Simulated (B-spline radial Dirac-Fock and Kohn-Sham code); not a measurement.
The L2-M23M23 Auger spectrum of No⁺

System: No⁺, [Rn] 5f14 7s1.

Calculated with an atomic code on a B-spline grid, using multi-electron Dirac-Fock with separately optimised hole states, Breit and Lamb-shift corrections added in first order. The two-hole levels come from diagonalising the Coulomb interaction among the jj configurations; intensities are independent-particle Coulomb rates. Kinetic energies are from the vacuum level. Correlation and solid-state effects are left out. Open outer shells are spectators and are not coupled to the holes.

| kinetic energy (eV) | J | leading jj holes (weight) | leading LS term (weight) | intensity (%) |
| --- | --- | --- | --- | --- |
| 13644.3 | 0 | M2M2 (1.00) | ³P0 (0.66) | 31.0 |
| 15189.7 | 2 | M2M3 (1.00) | ¹D2 (0.67) | 46.5 |
| 15203.3 | 1 | M2M3 (1.00) | ³P1 (1.00) | 21.6 |
| 16704.4 | 0 | M3M3 (1.00) | ¹S0 (0.66) | 0.5 |
| 16732.3 | 2 | M3M3 (1.00) | ³P2 (0.67) | 0.4 |

The strongest line, by its leading LS label ¹D2, lies at 15189.7 eV. The mean weight of the leading component is 1.00 in jj and 0.73 in LS coupling, so jj labels describe these levels better.
